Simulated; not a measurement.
All-electron atom: Sg2+ in [Hg] 5f14 6p5 6d3 7s2 (not the ground configuration).

All-electron calculation, scalar-relativistic Kohn-Sham, PBE, spin-unpolarised, spherical densities, point nucleus. Program: a radial shooting solver on a logarithmic mesh with Libxc functionals.

Energy parts (eV):
part                       energy
total                 -1102929.59
kinetic                1412461.23
electron-nucleus      -2895708.18
Hartree                 397036.66
exchange-correlation    -16719.30

Orbitals (lengths in bohr, moments of r in powers of bohr; <r^-3> diverges for s and p1/2; r(max) is where P^2 peaks; r(90%) holds 90 % of the orbital's charge):
orbital  occ.  eigenvalue (eV)  r(90%)  <r^-3>       <r^4>    r(max)
1s          2        -166558.7  0.0204       -   8.657e-08  0.006025
2s          2        -33035.19  0.0716       -  0.00001096   0.03796
2p          6        -25621.37  0.0734   89430  0.00001217   0.03433
3s          2        -8722.205   0.174       -   0.0003880    0.1090
3p          6        -6729.845   0.189   22980   0.0005381    0.1161
3d         10        -5401.890   0.179    2178   0.0004272   0.09578
4s          2        -2423.143   0.361       -    0.007362    0.2417
4p          6        -1778.236   0.403    6500     0.01138    0.2667
4d         10        -1272.142   0.425   576.0     0.01388    0.2692
4f         14        -780.7526   0.421   134.5     0.01323    0.2283
5s          2        -605.2969   0.710       -      0.1127    0.4863
5p          6        -395.1085   0.821    1765      0.2007    0.5517
5d         10        -216.3836   0.956   134.5      0.3651    0.6105
5f         14         -52.6330    1.32   19.93       1.357    0.7028
6s          2        -113.9449    1.51       -       2.323    0.9932
6p          5         -62.0620    1.93   305.7       6.063     1.210
6d          3         -22.5049    2.95   12.53       32.52     1.638
7s          2         -23.3048    3.68       -       79.25     2.324

The highest occupied level is 6d at -22.505 eV. Summed over all electrons, <r^2> = 64.04 bohr^2, which gives a Langevin (diamagnetic) susceptibility term of -50.7 x 10^-6 cm^3/mol. The density falls to 0.001 e/bohr^3 at r = 4.16 bohr.

The run behind this took 0.29 s (wall time) on one thread (processor not recorded).
